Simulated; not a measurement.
Cost and result for the atomization energy of `C[O][Ga][OH]` radical (8 atoms, 7 bonds).

| atom | x (Å) | y (Å) | z (Å) |
| --- | --- | --- | --- |
| C1 | -1.0778 | -0.8014 | 0.5397 |
| O2 | 0.0627 | -0.2787 | -0.0880 |
| Ga3 | 0.5805 | 1.4467 | -0.1687 |
| O4 | 2.1288 | 1.6867 | -1.0476 |
| H5 | -1.0038 | -0.7579 | 1.6327 |
| H6 | -1.9990 | -0.2887 | 0.2392 |
| H7 | -1.1730 | -1.8530 | 0.2518 |
| H8 | 2.4815 | 0.8463 | -1.3590 |

Total charge 0; spin multiplicity 2. Correlated methods include outer-core shells of Ga, which these sets cover unevenly. Scalar relativity is left out up to krypton. The structure was optimised at the PBE0-D4/def2-TZVP level. It is one conformer, not always the lowest. Program: an electronic-structure code. Hardware: A = 2 threads of an AMD EPYC 7R13 on a shared host; B = 2 threads of an AMD EPYC 7R13 on a shared host and a share of an NVIDIA H100 80 GB. Times are those of one run each, without the atoms' runs, and a repeat can differ threefold. Electronic energies, without spin–orbit coupling; frozen cores. CCSD(T)/CBS adds CCSD(T) − MP2 in def2-TZVPP to the MP2 limit, and its time is that of the two runs behind it. T1 = 0.017; ⟨S²⟩ of the reference is 0.76. With those shells the extrapolation isn't a true limit. B3LYP takes the VWN-RPA correlation (the form of Gaussian; ORCA's B3LYP/G).

CCSD(T)/CBS is a level of theory with its own doubt, some kJ/mol a heavy atom from the limit and from the frozen cores, so smaller differences don't rank the functionals.

```json
{"level": "PBE-D4/def2-TZVPP (with forces) [A]", "functions": "197", "wall time": "3.2 s", "atomization (kJ/mol)": "2836.6", "difference from CCSD(T)/CBS": "63.1", "per bond": "9.0"}
{"level": "PBE0-D4/def2-TZVPP [A]", "functions": "197", "wall time": "4.5 s", "atomization (kJ/mol)": "2753.0", "difference from CCSD(T)/CBS": "-20.5", "per bond": "-2.9"}
{"level": "MP2/def2-QZVPP [B]", "functions": "380", "wall time": "5.5 s", "atomization (kJ/mol)": "2826.8", "difference from CCSD(T)/CBS": "53.3", "per bond": "7.6"}
{"level": "B3LYP-D4/def2-TZVPP (with forces) [A]", "functions": "197", "wall time": "5.5 s", "atomization (kJ/mol)": "2753.5", "difference from CCSD(T)/CBS": "-20.0", "per bond": "-2.9"}
{"level": "B2PLYP/def2-TZVPP [A]", "functions": "197", "wall time": "7.5 s", "atomization (kJ/mol)": "2742.1", "difference from CCSD(T)/CBS": "-31.4", "per bond": "-4.5"}
{"level": "r2SCAN-D4/def2-TZVPP (with forces) [A]", "functions": "197", "wall time": "7.5 s", "atomization (kJ/mol)": "2790.6", "difference from CCSD(T)/CBS": "17.1", "per bond": "2.4"}
{"level": "CCSD(T)/def2-TZVPP [B]", "functions": "197", "wall time": "7.5 s", "atomization (kJ/mol)": "2708.8", "difference from CCSD(T)/CBS": "-64.7", "per bond": "-9.2"}
{"level": "ωB97X-V/def2-TZVPP [A]", "functions": "197", "wall time": "12 s", "atomization (kJ/mol)": "2769.1", "difference from CCSD(T)/CBS": "-4.4", "per bond": "-0.6"}
{"level": "CCSD(T)/CBS(def2)", "functions": "–", "wall time": "13 s", "atomization (kJ/mol)": "2773.5", "difference from CCSD(T)/CBS": "0.0", "per bond": "0.0"}
{"level": "ωB97M-V/def2-TZVPP (with forces) [A]", "functions": "197", "wall time": "15 s", "atomization (kJ/mol)": "2763.8", "difference from CCSD(T)/CBS": "-9.7", "per bond": "-1.4"}
```

In def2-TZVPP, CCSD(T) changes the Hartree–Fock value by +796.2 kJ/mol (the triples alone add +50.2 kJ/mol) and MP2 changes it by +875.0 kJ/mol; breaking electron pairs costs correlation energy, which Hartree–Fock lacks. From PBE to PBE0 (25 % exact exchange), in def2-TZVPP and without D4, the atomization energy moves by −81.6 kJ/mol: exact exchange takes away binding that semilocal exchange gives to molecules. The D4 term adds +19.7 kJ/mol with B3LYP and +10.2 kJ/mol with PBE0; it sums over pairs of atoms, weighted by their polarisabilities, and B3LYP, whose exchange is more repulsive, gets the larger term.
